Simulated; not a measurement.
# One elementary step

Start structure (Si$_{2}$H$_{6}$OF$_{4}$, singlet), relaxed at PBE0-D4/def2-TZVP:

```
atom    x (Å)    y (Å)    z (Å)
 Si1  -1.3884   0.5527  -0.0996
 Si2  -0.2676   0.0300  -2.0735
  F3  -2.1704  -0.6452   0.5689
  F4  -2.4623   1.6958  -0.3372
  F5  -0.4344   1.1505   1.0399
  H6   1.1244  -1.1229   1.0420
  F7   0.7582  -1.4447   0.2160
  H8   2.4562  -0.0756   2.4224
  O9   1.5494  -0.3856   2.3606
 H10   1.1420   0.4743  -1.9602
 H11  -0.3690  -1.4204  -2.3458
 H12  -0.9268   0.7918  -3.1680
 H13   0.9887   0.3993   2.3344
```

The step: Si₂H₃F₃ ([F][Si]([F])([F])[SiH3]) + H₂O + HF → SiF₄ ([F][Si]([F])([F])[F]) + SiH₄ + H₂O; bonds formed: Si1–F7, Si2–H8, H6–O9; bonds broken: Si1–Si2, H6–F7, H8–O9. Program: an electronic-structure code. Basis: def2-TZVPP and def2-QZVPP. Cores are frozen in the correlated methods. Extrapolation: Hartree–Fock as exp(−7.88 √X), correlation as X^−2.97. Energies below are by CCSD(T) at an estimated basis limit (MP2 extrapolated from triple and quadruple zeta, plus CCSD(T) − MP2 in triple zeta).

Problem. What are the electronic barrier and the energy of the step, from the start structure to the end structure? (To be estimated.)

Solution. By the calculation: Barrier 39.83 kcal/mol; step energy -27.23 kcal/mol (downhill); reverse barrier, their difference, 67.06 kcal/mol. Barrier and step energy count from the start structure, the reverse barrier from the end structure.

The saddle point: One imaginary mode of 613i cm⁻¹.
```
   pair  start (Å)  saddle (Å)  end (Å)
 Si1–F7       2.95        1.71     1.57
 Si2–H8       5.26        1.97     1.49
  H6–O9       1.57        1.00     0.96
Si1–Si2       2.33        2.51     4.47
  H6–F7       0.96        1.67     3.24
  H8–O9       0.96        1.16     3.01
```

Zero-point energy (harmonic, PBE0-D4): ZPE is 45.05 kcal/mol at the start and 43.59 kcal/mol at the saddle, so the barrier goes from 39.83 to 38.37 kcal/mol.

No T1 diagnostic of these runs exceeds 0.013.

Labels in which every atom is bracketed show which atoms are joined, not bond orders.

For scale, one of the runs: CCSD(T)/def2-TZVPP, 323 basis functions, launched by `dft run in.yaml --threads 4 --pin off --events-out ev --progress --plain --max-ram 66560MiB --backend cuda --devices 0, --max-vram 37GiB`. Hardware: 4 CPU threads of an AMD EPYC 7R13 and a share of one NVIDIA H100, shared host. Wall time 16 s; peak host memory 0.84 GiB.
